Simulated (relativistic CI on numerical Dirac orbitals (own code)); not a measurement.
## Energy levels of Cm⁴⁷⁺

Method of calculation: Dirac-Coulomb-Breit CI, separate exchange-only KLI orbitals for each configuration, QED by a radiative potential, unscaled Slater integrals (own radial code, finite nucleus).

Configuration list (outside the closed core [Ar] 3d10): 4s2 4p6 4d10 4f3, 4s2 4p6 4d9 4f4, 4s2 4p6 4d10 4f2 5s, 4s2 4p5 4d10 4f4, 4s2 4p6 4d10 4f2 5p, 4s2 4p6 4d10 4f 5s2, 4s 4p6 4d10 4f4, 4s2 4p6 4d10 4f 5s 5p, 4s2 4p6 4d10 4f2 5d, 4s2 4p6 4d9 4f3 5s, 4s2 4p6 4d9 4f2 5s2, 4s2 4p6 4d10 4f2 6s, 4s 4p6 4d10 4f2 5s2. Levels of other configurations are missing.

```csv
No.,Configuration,Term,J,E (cm⁻¹),%,Next component (%),Landé g,jj configuration (%)
41,4s2 4p6 4d10 4f3,2F°,7/2,647343,67,21 2G°,1.107,4f7/2^3 (86)
42,4s2 4p6 4d9 4f4,4H,9/2,2550398,22,15 6I,0.948,4d5/2^5 4f5/2^4 (92)
43,4s2 4p6 4d9 4f4,4H,7/2,2564480,21,19 6H,0.820,4d5/2^5 4f5/2^4 (86)
44,4s2 4p6 4d9 4f4,4I,11/2,2587686,20,15 6K,0.941,4d5/2^5 4f5/2^4 (89)
45,4s2 4p6 4d9 4f4,6H,5/2,2588406,26,22 4G,0.717,4d5/2^5 4f5/2^4 (85)
46,4s2 4p6 4d9 4f4,6G,3/2,2598488,46,30 4F,0.409,4d5/2^5 4f5/2^4 (84)
47,4s2 4p6 4d9 4f4,4P,1/2,2610229,36,19 4D,1.695,4d5/2^5 4f5/2^4 (92)
48,4s2 4p6 4d9 4f4,4D,3/2,2619819,20,13 4F,1.100,4d5/2^5 4f5/2^4 (87)
49,4s2 4p6 4d9 4f4,4L,13/2,2625931,20,19 4K,0.943,4d5/2^5 4f5/2^4 (88)
50,4s2 4p6 4d9 4f4,4D,5/2,2630498,18,15 4F,1.165,4d5/2^5 4f5/2^4 (91)
51,4s2 4p6 4d9 4f4,4H,9/2,2648981,16,16 2G,1.033,4d5/2^5 4f5/2^4 (84)
52,4s2 4p6 4d9 4f4,6I,11/2,2665078,26,23 6H,1.090,4d5/2^5 4f5/2^3 4f7/2 (88)
53,4s2 4p6 4d9 4f4,4F,7/2,2679717,17,14 4G,1.119,4d5/2^5 4f5/2^4 (81)
54,4s2 4p6 4d9 4f4,6H,9/2,2687463,28,12 4F,1.114,4d5/2^5 4f5/2^3 4f7/2 (83)
55,4s2 4p6 4d9 4f4,6I,13/2,2688930,28,23 6K,1.077,4d5/2^5 4f5/2^3 4f7/2 (83)
56,4s2 4p6 4d9 4f4,4I,9/2,2698026,28,14 2H,0.997,4d5/2^5 4f5/2^3 4f7/2 (93)
57,4s2 4p6 4d9 4f4,6P,3/2,2700722,33,25 6D,1.847,4d5/2^5 4f5/2^3 4f7/2 (91)
58,4s2 4p6 4d9 4f4,6F,5/2,2704645,29,20 6D,1.321,4d5/2^5 4f5/2^3 4f7/2 (90)
59,4s2 4p6 4d9 4f4,6F,7/2,2704939,20,18 4F,1.190,4d5/2^5 4f5/2^3 4f7/2 (81)
60,4s2 4p6 4d9 4f4,6K,15/2,2711367,21,20 4K,1.073,4d5/2^5 4f5/2^3 4f7/2 (87)
61,4s2 4p6 4d9 4f4,6G,7/2,2714146,23,22 4H,0.917,4d5/2^5 4f5/2^3 4f7/2 (91)
62,4s2 4p6 4d9 4f4,4G,5/2,2716828,24,22 6H,0.773,4d5/2^5 4f5/2^3 4f7/2 (89)
63,4s2 4p6 4d9 4f4,4I,13/2,2723381,20,17 6H,1.079,4d5/2^5 4f5/2^3 4f7/2 (88)
64,4s2 4p6 4d9 4f4,4K,11/2,2726733,37,12 4I,0.942,4d5/2^5 4f5/2^3 4f7/2 (94)
65,4s2 4p6 4d9 4f4,4H,7/2,2729687,36,19 2G,0.903,4d5/2^5 4f5/2^3 4f7/2 (91)
66,4s2 4p6 4d9 4f4,4L,17/2,2732531,25,17 4M,1.075,4d5/2^5 4f5/2^3 4f7/2 (88)
67,4s2 4p6 4d9 4f4,4M,19/2,2739084,26,17 2M,1.057,4d5/2^5 4f5/2^3 4f7/2 (94)
68,4s2 4p6 4d9 4f4,6G,5/2,2739321,24,21 4D,1.157,4d5/2^5 4f5/2^3 4f7/2 (84)
69,4s2 4p6 4d9 4f4,4D,1/2,2742447,30,29 6F,0.727,4d5/2^5 4f5/2^3 4f7/2 (93)
70,4s2 4p6 4d9 4f4,4G,11/2,2742461,20,13 4I,1.118,4d5/2^5 4f5/2^3 4f7/2 (87)
71,4s2 4p6 4d9 4f4,2N,21/2,2743346,29,23 4M,1.047,4d5/2^5 4f5/2^3 4f7/2 (96)
72,4s2 4p6 4d9 4f4,4L,15/2,2743674,27,23 4K,1.057,4d5/2^5 4f5/2^3 4f7/2 (90)
73,4s2 4p6 4d9 4f4,4D,7/2,2744176,25,24 6D,1.324,4d5/2^5 4f5/2^3 4f7/2 (91)
74,4s2 4p6 4d9 4f4,4L,13/2,2745452,28,26 2K,0.960,4d5/2^5 4f5/2^3 4f7/2 (92)
75,4s2 4p6 4d9 4f4,4I,9/2,2746793,26,22 2H,0.957,4d5/2^5 4f5/2^3 4f7/2 (89)
76,4s2 4p6 4d9 4f4,4I,15/2,2747331,26,19 2K,1.094,4d5/2^5 4f5/2^3 4f7/2 (86)
77,4s2 4p6 4d9 4f4,2D,3/2,2748466,20,19 4D,1.043,4d5/2^5 4f5/2^3 4f7/2 (88)
78,4s2 4p6 4d9 4f4,4H,11/2,2750384,20,19 6H,1.065,4d5/2^5 4f5/2^3 4f7/2 (85)
79,4s2 4p6 4d9 4f4,2F,7/2,2751136,16,16 6G,1.045,4d5/2^5 4f5/2^3 4f7/2 (87)
80,4s2 4p6 4d9 4f4,4G,5/2,2753043,18,15 4D,1.027,4d5/2^5 4f5/2^3 4f7/2 (80)
81,4s2 4p6 4d9 4f4,4D,3/2,2758537,23,19 6F,1.039,4d5/2^5 4f5/2^3 4f7/2 (93)
82,4s2 4p6 4d9 4f4,4H,13/2,2764863,19,17 4L,1.060,4d5/2^5 4f5/2^3 4f7/2 (91)
83,4s2 4p6 4d9 4f4,4H,9/2,2766164,17,15 6G,1.094,4d5/2^5 4f5/2^3 4f7/2 (85)
84,4s2 4p6 4d9 4f4,2F,5/2,2766708,18,16 6D,1.147,4d5/2^5 4f5/2^3 4f7/2 (84)
85,4s2 4p6 4d9 4f4,4H,11/2,2767106,18,17 4I,1.025,4d5/2^5 4f5/2^3 4f7/2 (93)
```

Energies count from the lowest computed level; ° marks odd parity. Filled j subshells are mostly left out of the jj labels.

The mean weight of the leading LS term, summed over parents, in these 45 levels is 25 %, and that of the leading jj configuration (from the same eigenvectors) 88 %, so jj coupling describes them better and the LS labels are nominal.

At this charge energies of transitions that change n are usually good to better than 1 %, and those within a shell (Δn = 0) to a few per cent.

LS names give the leading component of a level, which can be under half, so a name can repeat, a term be missing and a line seem to break the LS rules.

Run time: the run behind this took 2.6 s of wall time on one thread (processor not recorded).
